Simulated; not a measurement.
Reactions of CH6AlNOSi (`O=C[N]([AlH2])[SiH3]`).

Gas-phase electronic energies from the program, PBE0-D4/def2-TZVP geometries. CBS: MP2 limit from def2 TZ/QZ plus the TZ coupled-cluster correction, frozen cores. This one scheme is used for every species. Double bonds are as drawn, so ΔE can hold a change between cis and trans. Functionals use def2-TZVPP. For Se outer-core shells are correlated without core-valence functions, which leaves a few kJ/mol of doubt a bond. Scalar relativity is left out up to krypton. Each species was taken in one conformer, which may not be the lowest.

| reaction | CCSD(T)/CBS(def2) (kcal/mol) |
| --- | --- |
| `O=C[N]([AlH2])[SiH3]` + `C=CS` → `C=CSC=O` + `[AlH2][NH][SiH3]` | 3.0 |
| `O=C[N]([AlH2])[SiH3]` + `C/N=C/[SeH]` → `C/N=C\[Se][AlH2]` + `O=CN[SiH3]` | ? |
| `O=C[N]([AlH2])[SiH3]` + `NC(O)=S` → `NC(=S)[O][AlH2]` + `O=CN[SiH3]` | -3.7 |
| `O=C[N]([AlH2])[SiH3]` + `O[SiH3]` → `[AlH2][O][SiH3]` + `O=CN[SiH3]` | -16.8 |
| `O=C[N]([AlH2])[SiH3]` + `NCF` → `FC[NH][AlH2]` + `O=CN[SiH3]` | 0.2 |
| `O=C[N]([AlH2])[SiH3]` + CH₃NH₂ → `CNC=O` + `[AlH2][NH][SiH3]` | ? |
| `O=C[N]([AlH2])[SiH3]` + `OC[SiH2][SiH3]` → `[AlH2][O]C[SiH2][SiH3]` + `O=CN[SiH3]` | -11.2 |

Question: Fill in the missing values. (Estimate.)

Answer: The calculation gave: `O=C[N]([AlH2])[SiH3]` + `C/N=C/[SeH]` → `C/N=C\[Se][AlH2]` + `O=CN[SiH3]`: -7.4 kcal/mol; `O=C[N]([AlH2])[SiH3]` + CH₃NH₂ → `CNC=O` + `[AlH2][NH][SiH3]`: -6.5 kcal/mol.

Largest T1 diagnostic: 0.017, for `NC(=S)[O][AlH2]`.

Wall-clock times of runs on species here (6 to 14 atoms): PBE0-D4/def2-TZVPP single point (17 runs), 0.75 to 4.9 s each; PBE0-D4/def2-TZVP relaxation (17 runs), 3.8 to 77 s each; CCSD(T)/def2-TZVPP single point (17 runs), 5.5 s to 17 min each; PBE0-D4/def2-TZVP vibrational analysis (11 runs), 20 s to 3.2 min each. They ran on 2 to 4 threads of various Arm Neoverse and Intel Xeon processors (where recorded). Some hosts were shared, and the program was a development build.
